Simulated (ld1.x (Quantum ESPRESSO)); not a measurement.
**Pseudopotential generation for Rn: TM semilocal, PBEsol, scalar-relativistic.**

- Element: radon (Rn)
- Generator: ld1.x (Quantum ESPRESSO) 7.5
- Type: norm-conserving Troullier–Martins (semilocal form)
- Functional: PBEsol
- Relativity: scalar-relativistic
- Frozen core: [Xe] 4f14 5d10
- Valence charge: 8
- Reference configuration: 6s2 6p6
- Partial waves: 6s (bound): rc 1.50 bohr; 6d channel at 0.05 Ry: rc 1.80 bohr; 6p (bound): rc 2.20 bohr
- Local potential: the p channel
- Core correction: none

Problem. Does the generator finish with these settings?

Solution. Yes, a potential is produced and its reference levels are reproduced.

Problem. Estimate the cutoffs (Ry, on a coarse ladder) from which the occupation-weighted sum of valence levels, in a spherical-Bessel basis at the reference potential, stays within 10 and 1 mRy of its value at 400 Ry.

Solution. 60 Ry and 110 Ry.

Problem. Which valence shell sets the plane-wave cutoff?

Solution. 6s: its level needs 100 Ry to come within 1 mRy, against 30 Ry for 6p.

Problem. Tests: 6s2 6p5; 6s2 6p4; 6s2 6p3; 6s1 6p6; 6s2 6p5.5; 6s2 6p2. Which has the largest error in its energy relative to the reference configuration, and how large is it?

Solution. 6s2 6p2, with -85 meV (all-electron minus pseudo) on +101.65 eV.

Cost: the calculation behind this took 3.9 s of wall time on one thread (processor not recorded).
